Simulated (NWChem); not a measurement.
System: CH7BO; SMILES of its parts CB.O

```xyz
10

B      0.7313     0.1552     0.0116
H      1.4083    -0.0249    -0.9707
H      1.3034    -0.0359     1.0635
C     -0.3237     1.3500    -0.0283
H     -1.0246     1.3630     0.8210
H     -0.9163     1.3811    -0.9521
H      0.2267     2.3006     0.0244
O     -0.2783    -1.3105    -0.0764
H     -0.8240    -1.3185     0.7295
H      0.3387    -2.0578     0.0078
```
Atoms are numbered in this order, from 1.

Results from NWChem. Pople sets run with spherical d functions. The geometry was optimised at B3LYP/6-31G* (spherical d). B3LYP is NWChem's, with the RPA form of VWN correlation. Vertical excitations in the gas phase; the lowest state need not have the same character in each row.

Q: Order these by “lowest excitation, singlet (eV)”, lowest first: LDA (Slater exchange, VWN5)/6-31+G*, full TDDFT; B3LYP/6-31+G*, full TDDFT; PBE0/6-31+G*, full TDDFT.

A: LDA (Slater exchange, VWN5)/6-31+G*, full TDDFT (4.94), B3LYP/6-31+G*, full TDDFT (5.70), PBE0/6-31+G*, full TDDFT (5.96)
